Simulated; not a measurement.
def2 core potentials replace the inner electrons of In.

Species: In19N19H44 rod of 8 cages (charge 0, multiplicity 1).

Method: PBE-D3(BJ)/def2-SVP. No frequencies were computed at this level.

Input:
```yaml
crystal:
  periodic: [false, false, false]
  atoms:
    - { symbol: In, position_ang: [-1.860892, 0.644975, -0.528288] }
    - { symbol: N, position_ang: [-3.115139, -0.61729, 0.68282] }
    - { symbol: N, position_ang: [-0.601936, -0.644431, -1.810959] }
    - { symbol: N, position_ang: [-0.636532, 1.869592, 0.713509] }
    - { symbol: In, position_ang: [-4.32451, -1.86998, -0.543456] }
    - { symbol: In, position_ang: [-1.842191, -1.845255, -3.042687] }
    - { symbol: In, position_ang: [-1.877784, -1.870105, 1.915] }
    - { symbol: In, position_ang: [0.627979, -1.909475, -0.561367] }
    - { symbol: In, position_ang: [0.618446, 0.647803, -3.020101] }
    - { symbol: In, position_ang: [0.63627, 0.646251, 1.920455] }
    - { symbol: In, position_ang: [0.638565, 3.17196, -0.596336] }
    - { symbol: N, position_ang: [-3.104437, -3.109499, -1.780353] }
    - { symbol: N, position_ang: [-0.618669, -3.103755, 0.700775] }
    - { symbol: N, position_ang: [-0.63894, -0.586103, 3.177128] }
    - { symbol: N, position_ang: [1.873315, -0.603128, 0.678163] }
    - { symbol: N, position_ang: [1.89349, 1.852132, -1.780518] }
    - { symbol: In, position_ang: [-1.833962, -4.315066, -0.550931] }
    - { symbol: In, position_ang: [3.123119, 0.638516, -0.542095] }
    - { symbol: N, position_ang: [-5.580232, -3.101602, 0.701696] }
    - { symbol: N, position_ang: [-3.093388, -3.098889, 3.13046] }
    - { symbol: N, position_ang: [1.841526, 1.914195, 3.207156] }
    - { symbol: N, position_ang: [1.847328, 4.354422, 0.703542] }
    - { symbol: In, position_ang: [-4.320121, -4.332485, -3.024668] }
    - { symbol: In, position_ang: [-4.376672, -4.351753, 1.910875] }
    - { symbol: In, position_ang: [3.159232, 3.101133, -3.050307] }
    - { symbol: In, position_ang: [3.163326, 3.113646, 1.914455] }
    - { symbol: N, position_ang: [-3.09326, -5.616098, 0.671311] }
    - { symbol: N, position_ang: [4.35587, 1.870666, 0.67385] }
    - { symbol: In, position_ang: [-6.840505, -4.337388, -0.554255] }
    - { symbol: In, position_ang: [3.123132, 5.577488, -0.514693] }
    - { symbol: N, position_ang: [-5.582642, -5.565066, -1.77994] }
    - { symbol: N, position_ang: [4.38497, 4.359631, -1.793132] }
    - { symbol: In, position_ang: [-4.385052, -6.859452, -0.578732] }
    - { symbol: In, position_ang: [5.585833, 3.14602, -0.554517] }
    - { symbol: N, position_ang: [4.329153, 4.333105, 3.194668] }
    - { symbol: N, position_ang: [4.367968, 6.861203, 0.700067] }
    - { symbol: In, position_ang: [5.62845, 5.608103, 1.979416] }
    - { symbol: N, position_ang: [6.821798, 4.359242, 0.70517] }
    - { symbol: H, position_ang: [-2.866743, 1.63603, -1.620287] }
    - { symbol: H, position_ang: [-3.71628, 0.003563, 1.284989] }
    - { symbol: H, position_ang: [-1.211213, 2.523771, 1.290928] }
    - { symbol: H, position_ang: [-5.362454, -0.812216, -1.590328] }
    - { symbol: H, position_ang: [-0.806413, -2.8714, -4.055955] }
    - { symbol: H, position_ang: [-2.899048, -0.823892, -4.043602] }
    - { symbol: H, position_ang: [1.646896, -2.882732, -1.55869] }
    - { symbol: H, position_ang: [1.66342, -0.370784, -4.072579] }
    - { symbol: H, position_ang: [-0.370353, 1.654492, -4.053097] }
    - { symbol: H, position_ang: [-0.376084, 4.150059, -1.566427] }
    - { symbol: H, position_ang: [-0.009234, -3.692168, 1.269094] }
    - { symbol: H, position_ang: [-1.232428, -0.001972, 3.809621] }
    - { symbol: H, position_ang: [0.016743, -1.238281, 3.772912] }
    - { symbol: H, position_ang: [2.475407, -1.235442, 1.338622] }
    - { symbol: H, position_ang: [-0.831121, -5.370145, -1.572445] }
    - { symbol: H, position_ang: [4.137657, -0.38667, -1.566217] }
    - { symbol: H, position_ang: [-6.195307, -2.488549, 1.287194] }
    - { symbol: H, position_ang: [-3.715916, -2.478241, 3.801957] }
    - { symbol: H, position_ang: [-2.456696, -3.68794, 3.779208] }
    - { symbol: H, position_ang: [1.266941, 2.468824, 3.76775] }
    - { symbol: H, position_ang: [2.465725, 1.251931, 3.808406] }
    - { symbol: H, position_ang: [1.270801, 4.99689, 1.33229] }
    - { symbol: H, position_ang: [-3.319791, -5.396936, -4.067049] }
    - { symbol: H, position_ang: [-5.372119, -3.351225, -4.072069] }
    - { symbol: H, position_ang: [-5.360885, -5.432986, 2.953867] }
    - { symbol: H, position_ang: [4.135377, 2.082774, -4.063878] }
    - { symbol: H, position_ang: [2.104391, 4.179797, -4.074109] }
    - { symbol: H, position_ang: [-2.472527, -6.226705, 1.30849] }
    - { symbol: H, position_ang: [4.971572, 1.24407, 1.293464] }
    - { symbol: H, position_ang: [-7.882507, -3.318189, -1.586392] }
    - { symbol: H, position_ang: [-7.831289, -5.330774, 0.486693] }
    - { symbol: H, position_ang: [2.102815, 6.604346, -1.564656] }
    - { symbol: H, position_ang: [-6.208916, -6.219178, -2.411823] }
    - { symbol: H, position_ang: [4.953443, 4.992358, -2.410269] }
    - { symbol: H, position_ang: [-3.329039, -7.847892, -1.602724] }
    - { symbol: H, position_ang: [-5.355474, -7.885789, 0.460661] }
    - { symbol: H, position_ang: [6.64088, 2.105061, -1.59327] }
    - { symbol: H, position_ang: [3.720865, 4.961075, 3.800675] }
    - { symbol: H, position_ang: [4.994348, 3.767779, 3.760084] }
    - { symbol: H, position_ang: [3.729756, 7.490131, 1.2499] }
    - { symbol: H, position_ang: [4.991514, 7.456229, 0.077277] }
    - { symbol: H, position_ang: [6.650662, 6.631104, 2.958242] }
    - { symbol: H, position_ang: [7.430564, 3.758746, 1.326641] }
    - { symbol: H, position_ang: [7.478651, 4.995195, 0.063903] }
basis:
  gaussian: { orbitals: def2-svp }
hamiltonian:
  xc: pbe
  dispersion: d3bj
relax:
  max_steps: 150
  f_tol: 0.02
scf:
  lower_state_search: "off"
```

Output:

```
[...]
11824 factors; their error is unknown
mean field -127286.35704240 eV, -4677.6873435164 hartree, gradient 1.7e-6 eV, S^2 0.000000; 0 other end points of the search recorded, 0 dependent functions left out
reference -127286.35722811 eV, -4677.6873503412 hartree; 288, 288 occupied and 692, 692 virtual orbitals, 11824 factors
relax step   3: F+E_penalty+E_count = -127291.27789938 eV  Δ(F+E_penalty+E_count) = -1.241e0 eV  max|allowed force component| = 4.765e-1 eV/Å  Δτ_max = 0.1932 Å  (36 SCF iters, accepted)
these checks for a lower state are left out or cut short: stability, starts, cluster_reference, orbital_swaps, neighbouring_geometries, increment
11824 factors; their error is unknown
mean field -127286.52992829 eV, -4677.6936969560 hartree, gradient 1.4e-6 eV, S^2 0.000000; 0 other end points of the search recorded, 0 dependent functions left out
reference -127286.53011558 eV, -4677.6937038388 hartree; 288, 288 occupied and 692, 692 virtual orbitals, 11824 factors
relax step   4: F+E_penalty+E_count = -127291.42968505 eV  Δ(F+E_penalty+E_count) = -1.518e-1 eV  max|allowed force component| = 1.914e-1 eV/Å  Δτ_max = 0.1699 Å  (26 SCF iters, accepted)
these checks for a lower state are left out or cut short: stability, starts, cluster_reference, orbital_swaps, neighbouring_geometries, increment
11824 factors; their error is unknown
mean field evaluation 64: about -127286.5631 eV, gradient 2.7e-6 eV
mean field -127286.56307776 eV, -4677.6949151766 hartree, gradient 2.7e-6 eV, S^2 0.000000; 0 other end points of the search recorded, 0 dependent functions left out
reference -127286.56326543 eV, -4677.6949220731 hartree; 288, 288 occupied and 692, 692 virtual orbitals, 11824 factors
relax step   5: F+E_penalty+E_count = -127291.45796425 eV  Δ(F+E_penalty+E_count) = -2.828e-2 eV  max|allowed force component| = 5.838e-2 eV/Å  Δτ_max = 0.0998 Å  (22 SCF iters, accepted)
these checks for a lower state are left out or cut short: stability, starts, cluster_reference, orbital_swaps, neighbouring_geometries, increment
11824 factors; their error is unknown
mean field -127286.57239280 eV, -4677.6952574980 hartree, gradient 1.9e-6 eV, S^2 0.000000; 0 other end points of the search recorded, 0 dependent functions left out
reference -127286.57258054 eV, -4677.6952643970 hartree; 288, 288 occupied and 692, 692 virtual orbitals, 11824 factors
relax step   6: F+E_penalty+E_count = -127291.46454246 eV  Δ(F+E_penalty+E_count) = -6.578e-3 eV  max|allowed force component| = 3.322e-2 eV/Å  Δτ_max = 0.0464 Å  (23 SCF iters, accepted)
these checks for a lower state are left out or cut short: stability, starts, cluster_reference, orbital_swaps, neighbouring_geometries, increment
11824 factors; their error is unknown
mean field -127286.58229520 eV, -4677.6956214042 hartree, gradient 2.3e-6 eV, S^2 0.000000; 0 other end points of the search recorded, 0 dependent functions left out
reference -127286.58248291 eV, -4677.6956283027 hartree; 288, 288 occupied and 692, 692 virtual orbitals, 11824 factors
relax step   7: F+E_penalty+E_count = -127291.47062397 eV  Δ(F+E_penalty+E_count) = -6.082e-3 eV  max|allowed force component| = 4.007e-2 eV/Å  Δτ_max = 0.0860 Å  (22 SCF iters, accepted)
these checks for a lower state are left out or cut short: stability, starts, cluster_reference, orbital_swaps, neighbouring_geometries, increment
11824 factors; their error is unknown
mean field -127286.58590422 eV, -4677.6957540332 hartree, gradient 2.4e-6 eV, S^2 0.000000; 0 other end points of the search recorded, 0 dependent functions left out
reference -127286.58609176 eV, -4677.6957609253 hartree; 288, 288 occupied and 692, 692 virtual orbitals, 11824 factors
relax step   8: F+E_penalty+E_count = -127291.47361362 eV  Δ(F+E_penalty+E_count) = -2.990e-3 eV  max|allowed force component| = 2.827e-2 eV/Å  Δτ_max = 0.0714 Å  (22 SCF iters, accepted)
these checks for a lower state are left out or cut short: stability, starts, cluster_reference, orbital_swaps, neighbouring_geometries, increment
11824 factors; their error is unknown
mean field -127286.58640910 eV, -4677.6957725875 hartree, gradient 1.9e-6 eV, S^2 0.000000; 0 other end points of the search recorded, 0 dependent functions left out
reference -127286.58659654 eV, -4677.6957794757 hartree; 288, 288 occupied and 692, 692 virtual orbitals, 11824 factors
relax step   9: F+E_penalty+E_count = -127291.47473555 eV  Δ(F+E_penalty+E_count) = -1.122e-3 eV  max|allowed force component| = 2.396e-2 eV/Å  Δτ_max = 0.0516 Å  (23 SCF iters, accepted)
these checks for a lower state are left out or cut short: stability, starts, cluster_reference, orbital_swaps, neighbouring_geometries, increment
11824 factors; their error is unknown
mean field evaluation 96: about -127286.5863 eV, gradient 3.8e-4 eV
mean field -127286.58630055 eV, -4677.6957685983 hartree, gradient 2.1e-6 eV, S^2 0.000000; 0 other end points of the search recorded, 0 dependent functions left out
reference -127286.58648799 eV, -4677.6957754866 hartree; 288, 288 occupied and 692, 692 virtual orbitals, 11824 factors
relax step  10: F+E_penalty+E_count = -127291.47548792 eV  Δ(F+E_penalty+E_count) = -7.524e-4 eV  max|allowed force component| = 1.485e-2 eV/Å  Δτ_max = 0.0135 Å  (24 SCF iters, accepted)
Total energy: -127291.47567536 eV, -4677.8754498082 hartree
Atom 0 at    -2.008403     0.643775    -0.825817 Å, force    -0.010238     0.005470     0.002180 eV/Å
Atom 1 at    -3.112254    -0.642693     0.585672 Å, force     0.003370    -0.000431    -0.003635 eV/Å
Atom 2 at    -0.612693    -0.612526    -1.826713 Å, force     0.007892     0.008796    -0.000665 eV/Å
Atom 3 at    -0.596844     1.898645     0.552771 Å, force     0.002155    -0.000004    -0.004555 eV/Å
Atom 4 at    -4.537777    -1.930795    -0.736500 Å, force    -0.009455    -0.000692     0.001684 eV/Å
Atom 5 at    -1.941194    -1.941154    -3.211787 Å, force    -0.005529    -0.005079    -0.002737 eV/Å
Atom 6 at    -1.969942    -1.969361     1.751588 Å, force     0.002205     0.001836     0.002544 eV/Å
Atom 7 at     0.644620    -2.007319    -0.825592 Å, force     0.001995    -0.004891     0.001665 eV/Å
Atom 8 at     0.591315     0.594872    -3.237247 Å, force    -0.002072    -0.007814    -0.002457 eV/Å
Atom 9 at     0.569887     0.572606     1.691299 Å, force    -0.006976    -0.005527     0.007887 eV/Å
Atom 10 at     0.533640     3.187537    -0.837336 Å, force    -0.007361     0.005677     0.002611 eV/Å
Atom 11 at    -3.151594    -3.153878    -1.805710 Å, force     0.004620     0.008269    -0.001599 eV/Å
Atom 12 at    -0.641630    -3.110563     0.586244 Å, force     0.001948    -0.004292    -0.004525 eV/Å
Atom 13 at    -0.635014    -0.629382     3.083358 Å, force    -0.000102     0.007574     0.001527 eV/Å
Atom 14 at     1.896014    -0.596083     0.555337 Å, force     0.005141     0.005418    -0.011261 eV/Å
Atom 15 at     1.924673     1.921981    -1.829447 Å, force     0.005021     0.014470     0.000229 eV/Å
Atom 16 at    -1.926781    -4.538440    -0.736605 Å, force    -0.002838    -0.006053     0.000875 eV/Å
Atom 17 at     3.188735     0.533015    -0.832877 Å, force     0.002948    -0.007800    -0.000411 eV/Å
Atom 18 at    -5.578549    -3.206772     0.711301 Å, force    -0.003398     0.006039    -0.005923 eV/Å
Atom 19 at    -3.124355    -3.124479     3.176746 Å, force    -0.000446    -0.007095    -0.006296 eV/Å
Atom 20 at     1.872906     1.875022     3.064609 Å, force    -0.002587     0.014608     0.014855 eV/Å
Atom 21 at     1.932814     4.423706     0.578255 Å, force     0.005429    -0.003806     0.000586 eV/Å
Atom 22 at    -4.449404    -4.452286    -3.160606 Å, force     0.002444     0.000114    -0.003797 eV/Å
Atom 23 at    -4.575538    -4.578673     2.014263 Å, force    -0.000897     0.004043     0.012260 eV/Å
Atom 24 at     3.130849     3.126169    -3.218536 Å, force     0.002776    -0.008855    -0.004797 eV/Å
Atom 25 at     3.122144     3.125525     1.741563 Å, force    -0.000808    -0.004142     0.000133 eV/Å
Atom 26 at    -3.201527    -5.579516     0.711855 Å, force     0.007240    -0.004836    -0.002889 eV/Å
Atom 27 at     4.422619     1.935468     0.581037 Å, force    -0.006113     0.004533     0.001329 eV/Å
Atom 28 at    -7.084193    -4.466681    -0.485677 Å, force     0.003435     0.004596    -0.004286 eV/Å
Atom 29 at     3.083491     5.761070    -0.702476 Å, force     0.000361     0.005886     0.002352 eV/Å
Atom 30 at    -5.612484    -5.619531    -1.651618 Å, force    -0.006479    -0.004386     0.009836 eV/Å
Atom 31 at     4.420088     4.420403    -1.697160 Å, force     0.000992     0.001751     0.010103 eV/Å
Atom 32 at    -4.457799    -7.088449    -0.484062 Å, force     0.002820     0.002334    -0.007924 eV/Å
Atom 33 at     5.760597     3.084577    -0.700571 Å, force     0.002425     0.001122     0.000556 eV/Å
Atom 34 at     4.355398     4.359311     3.180970 Å, force     0.005126    -0.000609     0.014804 eV/Å
Atom 35 at     4.448744     6.842050     0.853787 Å, force     0.003052     0.005972    -0.005182 eV/Å
Atom 36 at     5.779010     5.781485     2.226648 Å, force    -0.000621    -0.000148    -0.002020 eV/Å
Atom 37 at     6.840961     4.450367     0.855817 Å, force    -0.005103     0.001467    -0.002939 eV/Å
Atom 38 at    -3.000749     1.884420    -1.523859 Å, force     0.003918    -0.003039    -0.000211 eV/Å
Atom 39 at    -3.739204    -0.060425     1.166224 Å, force     0.000667    -0.002760    -0.000737 eV/Å
Atom 40 at    -1.215861     2.480210     1.142894 Å, force     0.000473    -0.001655    -0.000425 eV/Å
Atom 41 at    -5.560529    -0.708221    -1.434562 Å, force     0.001840    -0.003870    -0.000163 eV/Å
Atom 42 at    -0.737809    -2.972403    -3.954535 Å, force     0.001155     0.000621     0.000385 eV/Å
Atom 43 at    -2.974579    -0.737115    -3.950836 Å, force     0.000748     0.000859     0.000167 eV/Å
Atom 44 at     1.885838    -2.996954    -1.526476 Å, force    -0.003437     0.003204     0.001461 eV/Å
Atom 45 at     1.821659    -0.411380    -3.966407 Å, force     0.000240    -0.000684    -0.000925 eV/Å
Atom 46 at    -0.417121     1.828737    -3.958212 Å, force     0.000504    -0.000114     0.001970 eV/Å
Atom 47 at    -0.419062     4.458495    -1.534607 Å, force     0.002764    -0.002776     0.000395 eV/Å
Atom 48 at    -0.059125    -3.737333     1.166846 Å, force    -0.003862     0.003008    -0.000095 eV/Å
Atom 49 at    -1.219457    -0.046182     3.700909 Å, force    -0.002268     0.000865    -0.003591 eV/Å
Atom 50 at    -0.054406    -1.209901     3.706788 Å, force     0.005081    -0.005306    -0.001479 eV/Å
Atom 51 at     2.476440    -1.215313     1.146121 Å, force     0.000572    -0.002017     0.004511 eV/Å
Atom 52 at    -0.704300    -5.559889    -1.436908 Å, force    -0.003477     0.003182     0.002480 eV/Å
Atom 53 at     4.460089    -0.421759    -1.526401 Å, force    -0.002431     0.001925     0.000280 eV/Å
Atom 54 at    -6.199892    -2.600561     1.273403 Å, force     0.001484     0.000165     0.003583 eV/Å
Atom 55 at    -3.697032    -2.536397     3.799652 Å, force    -0.004629     0.005751     0.000462 eV/Å
Atom 56 at    -2.535533    -3.697083     3.799127 Å, force     0.004488    -0.002405     0.000252 eV/Å
Atom 57 at     1.283073     2.448036     3.687503 Å, force     0.002459    -0.003587    -0.012062 eV/Å
Atom 58 at     2.446472     1.285329     3.686561 Å, force     0.004073    -0.005911    -0.003811 eV/Å
Atom 59 at     1.300114     4.986437     1.171669 Å, force    -0.001049     0.000943    -0.000539 eV/Å
Atom 60 at    -3.339563    -5.558145    -3.949425 Å, force    -0.001517    -0.000335     0.001406 eV/Å
Atom 61 at    -5.559429    -3.344660    -3.946767 Å, force     0.000637    -0.001079     0.001985 eV/Å
Atom 62 at    -5.339414    -5.342057     3.378508 Å, force     0.002857     0.001252    -0.005508 eV/Å
Atom 63 at     4.428110     2.174933    -3.899001 Å, force    -0.001934    -0.001193    -0.000404 eV/Å
Atom 64 at     2.183583     4.416226    -3.916441 Å, force    -0.002213    -0.000649     0.002172 eV/Å
Atom 65 at    -2.594081    -6.198963     1.274630 Å, force     0.001027    -0.000760     0.005011 eV/Å
Atom 66 at     4.985399     1.304226     1.175987 Å, force     0.000510    -0.000744    -0.000790 eV/Å
Atom 67 at    -7.945152    -3.315959    -1.487601 Å, force     0.000534    -0.004154     0.001401 eV/Å
Atom 68 at    -7.817881    -5.479698     0.752822 Å, force     0.001922     0.002471    -0.000292 eV/Å
Atom 69 at     2.294399     7.104206    -1.455731 Å, force     0.001498    -0.005076     0.001544 eV/Å
Atom 70 at    -6.204343    -6.212880    -2.262005 Å, force    -0.004435    -0.004329    -0.006216 eV/Å
Atom 71 at     4.975621     4.975573    -2.370988 Å, force    -0.005255    -0.005237     0.001677 eV/Å
Atom 72 at    -3.305262    -7.947724    -1.485447 Å, force    -0.003677     0.000704     0.002091 eV/Å
Atom 73 at    -5.471299    -7.823873     0.752993 Å, force     0.003755     0.002437     0.000524 eV/Å
Atom 74 at     7.104462     2.294559    -1.451110 Å, force    -0.003731     0.001201     0.000636 eV/Å
Atom 75 at     3.731011     4.887147     3.810923 Å, force    -0.002447     0.001631    -0.004813 eV/Å
Atom 76 at     4.882589     3.734309     3.811036 Å, force    -0.000313     0.000916    -0.007047 eV/Å
Atom 77 at     3.835842     7.477608     1.389449 Å, force    -0.000306    -0.003664     0.002055 eV/Å
Atom 78 at     5.022135     7.488487     0.287190 Å, force    -0.002965    -0.004105     0.001967 eV/Å
Atom 79 at     6.690221     6.693968     3.387376 Å, force     0.001839     0.001937    -0.001114 eV/Å
Atom 80 at     7.475134     3.837129     1.392573 Å, force     0.000191    -0.000170     0.001598 eV/Å
Atom 81 at     7.487857     5.023219     0.289534 Å, force     0.002338    -0.000970     0.000092 eV/Å
Dipole moment:     5.506561     5.511409     5.564696 e Å
Checks for a lower state left out: stability, starts, cluster_reference, orbital_swaps, neighbouring_geometries, increment
```

Cost: about 90 core-minutes (a rough figure).
